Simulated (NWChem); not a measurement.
**Atomisation of C$_{2}$H$_{4}$ClFOSi**

```xyz
10

O     -2.6311     0.6119    -0.5570
C     -1.7157    -0.1469    -0.3818
C     -0.7395    -0.0532     0.7644
F     -1.1200     0.9190     1.6723
Si     1.0479     0.4230     0.2326
Cl     1.7937    -1.0630    -1.0177
H     -1.4953    -0.9966    -1.0816
H     -0.7023    -1.0401     1.2678
H      1.0175     1.7166    -0.4914
H      1.8774     0.5033     1.4589
```
Charge 0, spin multiplicity 1.

All runs are NWChem calculations. The geometry was optimised at B3LYP/def2-SVP, with no frequency check, so it may be a saddle point. It is one conformer; others weren't searched.

Basis set: def2-SVP. The atomisation energy is electronic alone: no zero-point, thermal, spin-orbit or counterpoise terms. No value is extrapolated to the basis-set limit. Free atoms are single determinants with multiplicities O 3, C 3, F 2, Si 3, Cl 2, H 2.

B3LYP has NWChem's definition, with VWN1-RPA local correlation. The structure started from a generated list of species. No SCF solution was tested for a lower state. Open-shell Hartree-Fock references start from PBE0 orbitals.

For the atomisation energy, HF gives 641.3 kcal/mol and B3LYP gives 894.3 kcal/mol. What do PBE0, PBE, BP86 give?

PBE0: 903.9 kcal/mol; PBE: 930.5 kcal/mol; BP86: 930.5 kcal/mol.
